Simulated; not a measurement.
`C[SiH](Cl)[SiH2]F` + H₂O → `C[SiH](O)Cl` + `F[SiH3]` at 500 K and 1 bar (formal hydrolysis of the Si–Si bond).

Computed with an electronic-structure code on PBE0-D4/def2-TZVP structures; ΔE is electronic, products minus reactants. CCSD(T)/CBS adds triple-zeta CCSD(T) − MP2 to the extrapolated MP2 energy (def2 sets, frozen cores). This one scheme is used for every species. Each species was taken in one conformer, which may not be the lowest.

```csv
species,CCSD(T)/CBS energy (Eh),H − E (kJ/mol),S (J/(mol·K))
`C[SiH](Cl)[SiH2]F`,-1179.51308,230.9,457.7
H₂O,-76.37941,73.2,206.3
`C[SiH](O)Cl`,-865.21254,203.1,385.1
`F[SiH3]`,-390.72345,94.1,267.5
```

H − E and S are ideal-gas, rigid-rotor, harmonic terms from PBE0-D4/def2-TZVP, for one conformer and one mirror image of each species. 1 Eh = 2625.50 kJ/mol, R = 8.31446 J/(mol·K).

Problem. By hand: ΔE, ΔH, ΔS and ΔG.

Solution. ΔE = (-865.21254) + (-390.72345) − (-1179.51308) − (-76.37941) = -0.04350 Eh = -114.2 kJ/mol. Δ(H − E) = 203.1 + 94.1 − 230.9 − 73.2 = -6.9, so ΔH = -121.1 kJ/mol. ΔS = 385.1 + 267.5 − 457.7 − 206.3 = -11.4 J/(mol·K). ΔG = -121.1 − 500 × (-11.4)/1000 = -115.4 kJ/mol.

Problem. By hand: the equilibrium constant, and the temperature at which ΔG would vanish if ΔH and ΔS stayed fixed.

Solution. log₁₀ K = −ΔG/(RT ln 10) = 12.1. ΔG = 0 at ΔH/ΔS = 10623 K, far beyond where these terms or the molecules hold.

The number of gas molecules stays the same, so ΔS is small and ΔH decides. A doubt of 5 kJ/mol in ΔE shifts log₁₀ K by 0.5 here. Other conformers and mirror images would add mixing entropy, several J/(mol·K) or more a flexible species. Modes under 60 cm⁻¹, often nearly free rotors, make the harmonic entropy too high. These are equilibria of isolated gas molecules and say nothing of rates. Largest T1 diagnostic: 0.011 (customary marks: 0.02 for closed shells, 0.045 for open ones).

Wall-clock times of runs on species here (3 to 11 atoms): PBE0-D4/def2-TZVP relaxation (4 runs), 0.8 to 41 s each; PBE0-D4/def2-TZVP vibrational analysis (4 runs), 0.8 s to 3.8 min each. They ran on 2 to 4 threads of Arm Neoverse V1 (where recorded). Some hosts were shared, and the program was a development build.
